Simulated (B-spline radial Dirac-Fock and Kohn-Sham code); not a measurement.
Binding energies of No⁴⁶⁺

System: nobelium as No⁴⁶⁺, [Kr] 4d10 4f10; nuclear rms radius 5.8989 fm (A = 259).

The computed values come from a radial finite-basis atomic code: multi-electron Dirac-Fock with separately optimised hole states, Breit and Lamb-shift corrections added in first order. Correlation and solid-state effects are left out. Energies are counted from the vacuum level.

All terms are in eV, carry their sign (relaxation lowers the binding energy) and add up to the binding energy; ⟨r⟩ is the mean radius of the orbital in the initial state.

```tsv
subshell	−ε (Koopmans)	relaxation	Gaunt	retardation	self-energy	vacuum polarisation	binding energy	⟨r⟩ (bohr)
1s	152330.9	-89.68	-767.33	74.61	-527.59	155.32	151176.3	0.012
2s	31384.7	-44.21	-100.32	8.23	-93.32	27.05	31182.2	0.048
2p1/2	30424.5	-50.74	-166.76	14.30	-13.83	4.72	30212.2	0.038
2p3/2	23927.0	-42.44	-99.44	25.12	-8.84	-0.71	23800.7	0.050
3s	9642.3	-17.77	-22.03	1.98	-22.15	6.51	9588.9	0.125
3p1/2	9203.3	-19.43	-35.37	2.47	-3.98	1.29	9148.3	0.117
3p3/2	7641.1	-15.64	-20.89	5.47	-2.58	-0.21	7607.2	0.137
3d3/2	6971.2	-19.06	-16.17	1.70	1.11	-0.24	6938.5	0.117
3d5/2	6677.1	-17.84	-11.79	1.85	0.40	-0.22	6649.5	0.123
4s	3895.4	-3.67	-6.55	0.66	-6.53	1.93	3881.2	0.264
4p1/2	3689.7	-3.93	-10.12	0.76	-1.15	0.39	3675.7	0.260
4p3/2	3229.3	-2.81	-5.80	1.63	-0.77	-0.06	3221.5	0.294
4d3/2	2909.0	-3.22	-4.10	0.46	0.29	-0.07	2902.3	0.284
4d5/2	2825.0	-2.87	-2.91	0.52	0.09	-0.06	2819.8	0.294
4f	2412.0	-3.62	-1.05	0.13	0.23	-0.04	2407.7	0.274
```

For the deepest level, K (1s), the Breit terms make up -0.458 % of the binding energy, QED -0.246 % and orbital relaxation -0.059 %.

Spin-orbit splittings: 2p 6411.6 eV, 3p 1541.1 eV, 3d 289.0 eV, 4p 454.2 eV, 4d 82.57 eV.

Going to the tabulated ground configuration of the next ion removes an electron from N6,7 (4f), computed at 2407.7 eV. NIST lists 2290 ± 110 eV as the ionisation energy of this species (theoretical), -117.69 eV from the computed value. Where a p, d or f shell is open in either ion the computed value averages over both j values and all terms, while the table refers to the lowest levels; that difference holds spin-orbit splitting (largest in heavy or highly charged ions), term energies where several electrons share open shells, and correlation, and it can reach 10 % or more.
